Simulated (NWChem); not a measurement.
```
                  SMILES           formula  geometry optimised at
-  ---------------------  ----------------  ---------------------
A                CO[Si]O  CH4O2Si, singlet          PBE0/def2-SVP
B        [GeH3][Be][CH3]           CH6BeGe          PBE0/def2-SVP
C  [SiH3][GeH]([Cl])[Cl]         GeSiH4Cl2    PBE-D3(BJ)/def2-SVP
D       [SiH3][Mg][SiH3]           MgSi2H6    PBE-D3(BJ)/def2-SVP
```

**Question.** Rank by dipole moment, lowest first, as NWChem gives it at RPBE/6-31G*. Flexible species stand in one conformer each, which need not be the lowest.

**Answer.** D (0.00 D), B (1.44 D), A (2.20 D), C (2.77 D)
